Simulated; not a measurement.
Neutral chlorine, configuration [Ne] 3s2 3p5. Calculated with a radial shooting solver on a logarithmic mesh with Libxc functionals: scalar-relativistic Kohn-Sham, LDA (Slater exchange, Perdew-Wang correlation), spin-polarised, spherical densities, finite nucleus; open shells are filled with parallel spins first; Fermi nuclear charge, rms radius 3.3654 fm.

Unscreened Slater integrals over Kohn-Sham orbitals (hartree). They are taken over the spin-up orbitals. Empty in this configuration: 4s.

| integral | value |
|---|---|
| F0(3p,3p) | 0.49670 |
| F2(3p,3p) | 0.24422 |
| F0(3p,3s) | 0.53775 |
| G1(3p,3s) | 0.34886 |
| F0(3p,2p) | 0.68914 |
| F2(3p,2p) | 0.11063 |
| G0(3p,2p) | 0.043527 |
| G2(3p,2p) | 0.043453 |
| F0(3p,4s) | 0.17353 |
| G1(3p,4s) | 0.0098767 |
| F0(3s,3s) | 0.58941 |
| F0(3s,2p) | 0.79028 |
| G1(3s,2p) | 0.057795 |
| F0(3s,4s) | 0.17533 |
| G0(3s,4s) | 0.0054694 |
| F0(2p,2p) | 2.2498 |
| F2(2p,2p) | 1.0425 |
| F0(2p,4s) | 0.18284 |
| G1(2p,4s) | 0.0023045 |
| F0(4s,4s) | 0.12802 |

Derived for the open shells (J is the average intra-shell exchange parameter used in DFT+U). 3p: J = F2/5 = 0.04884 hartree.

Run time: the calculation behind this took 0.16 s on one thread (processor not recorded).
